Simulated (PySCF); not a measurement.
**Substituent effects on chemical shifts**

Parent skeleton `[GaH3-:1][n+:2]1[cH:3][cH:4][cH:5][cH:6][cH:7]1`; one hydrogen on atom 5 is replaced by X. Hydrogens on one atom are averaged.

[PySCF 2.14.0 with density-fitted response routines: PBE0-D3(BJ)/def2-SVP structure; NMR shieldings at PBE0/pcSseg-1/GIAO; one computed conformer; no relativistic terms; no solvent; fast rotation and ring inversion assumed for equivalent nuclei]

References, each an isolated molecule treated in the same way: $^{71}$Ga against GaH4-; NH3 for $^{15}$N; TMS for $^{13}$C, $^{1}$H.

(1) Give δ (ppm) for X = BF2, SCH3, vinyl, BCl2, OCHO, OCH3.

(2) Which position responds most, and to which substituents?

Answers

(1) 
```csv
X,SMILES,Ga1,N2,C3/C7,C4/C6,C5,H(Ga1),H(C3)/H(C7),H(C4)/H(C6)
BF2,FB(F)c1cc[n+]([GaH3-])cc1,227.3,316.3,155.1,136.9,139.6,4.76,9.06,7.97
SCH3,CSc1cc[n+]([GaH3-])cc1,224.1,301.4,155.2,138.6,161.1,4.71,8.84,7.76
vinyl,C=Cc1cc[n+]([GaH3-])cc1,220.3,296.9,155.2,125.9,150.8,4.67,8.79,7.38
BCl2,ClB(Cl)c1cc[n+]([GaH3-])cc1,226.4,318.3,155.1,136.1,145.9,4.77,9.10,8.17
OCHO,O=COc1cc[n+]([GaH3-])cc1,223.7,294.0,157.3,120.0,164.7,4.72,8.89,8.04
OCH3,COc1cc[n+]([GaH3-])cc1,217.8,275.8,156.4,113.8,171.7,4.64,8.66,6.78
```

(2) N2: from 275.8 ppm with OCH3 to 318.3 ppm with BCl2.

Experimental scales use liquid or dissolved standards, which lie at an offset from isolated NH3 (liquid NH3: subtract about 20 ppm). Unscaled 15N shifts of sp2 nitrogen come out 20 to 40 ppm too high even then.

Cost: 6 timed runs behind this (PBE0/pcSseg-1 NMR shielding; inputs of 17 to 19 atoms) took 45 s to 1.9 min of wall time each (median 69 s), on one thread of various Arm Neoverse processors. The hosts were shared with other jobs, which can slow a run.
